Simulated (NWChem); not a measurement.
BH2OF3; SMILES of its parts FB(F)F.O

```xyz
7

B     -0.0034     0.2596     0.0604
F      1.1246     0.2334     0.8084
F     -1.1690     0.2251     0.7474
F      0.0246     1.0205    -1.0391
O      0.0168    -1.3739    -0.5713
H     -0.7467    -1.8211    -0.1780
H      0.8071    -1.7960    -0.2041
```
Atoms are numbered in this order, from 1.

All runs: NWChem. The geometry was optimised at PBE0/def2-SVP. Ions are spin-unrestricted doublets at the neutral geometry; other ion states weren't tried.

```
level                  vertical ionisation energy, ΔSCF (eV)  −ε(HOMO) (eV)  ΔSCF minus −ε(HOMO) (eV)
---------------------  -------------------------------------  -------------  ------------------------
B3LYP/def2-SVP                                           ___            ___                       ___
PBE/def2-SVP                                           12.46           8.24                      4.22
Hartree-Fock/def2-SVP                                  14.01          16.35                     -2.34
r2SCAN/def2-SVP                                        12.96           8.90                      4.06
M06-2X/def2-SVP                                        14.41          12.69                      1.72
```

Problem. Fill in the missing entries.

Solution. 
- B3LYP/def2-SVP, vertical ionisation energy, ΔSCF (eV): 13.42
- B3LYP/def2-SVP, −ε(HOMO) (eV): 10.14
- B3LYP/def2-SVP, ΔSCF minus −ε(HOMO) (eV): 3.28
